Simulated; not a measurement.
Values are calculated unless marked as measured or tabulated.
Species: neutral protactinium. Configuration: [Rn] 5f2 6d1 7s2. Level of theory: scalar-relativistic Kohn-Sham, PBE, spin-unpolarised, spherical densities, finite nucleus; Fermi nuclear charge, rms radius 5.6995 fm (a radial shooting solver on a logarithmic mesh with Libxc functionals).

Unscreened Slater integrals over Kohn-Sham orbitals (cm^-1). Empty in this configuration: 7p.

integral    value
F0(5f,5f)  126410
F2(5f,5f)   60574
F4(5f,5f)   38769
F6(5f,5f)   28181
F0(5f,6d)   74919
F2(5f,6d)   25337
F4(5f,6d)   13891
G1(5f,6d)   18795
G3(5f,6d)   12822
G5(5f,6d)  9326.3
F0(5f,7s)   59815
G3(5f,7s)  5008.9
F0(5f,6p)  112790
F2(5f,6p)   52751
G2(5f,6p)   39803
G4(5f,6p)   28442
F0(5f,7p)   41765
F2(5f,7p)  6942.4
G2(5f,7p)  1974.7
G4(5f,7p)  1683.1
F0(6d,6d)   59979
F2(6d,6d)   30346
F4(6d,6d)   19719
F0(6d,7s)   52165
G2(6d,7s)   21005
F0(6d,6p)   73638
F2(6d,6p)   31733
G1(6d,6p)   32378
G3(6d,6p)   20145
F0(6d,7p)   38940
F2(6d,7p)   14646
G1(6d,7p)   11085
G3(6d,7p)  7609.2
F0(7s,7s)   47834
F0(7s,6p)   59048
G1(7s,6p)  5463.1
F0(7s,7p)   37448
G1(7s,7p)   19639
F0(6p,6p)  106050
F2(6p,6p)   57889
F0(6p,7p)   41428
F2(6p,7p)  8106.3
G0(6p,7p)  1276.3
G2(6p,7p)  1738.8
F0(7p,7p)   32247
F2(7p,7p)   17237

Derived for the open shells (J is the average intra-shell exchange parameter used in DFT+U). 5f: F4/F2 = 0.640, F6/F2 = 0.465, J = (286 F2 + 195 F4 + 250 F6)/6435 = 4962 cm^-1. 6d: Racah B = F2/49 - 5 F4/441 = 395.7 cm^-1, C = 35 F4/441 = 1565 cm^-1, C/B = 3.95, F4/F2 = 0.650, J = (F2 + F4)/14 = 3576 cm^-1.

The run behind this took 0.25 s (wall time) on one thread (processor not recorded).
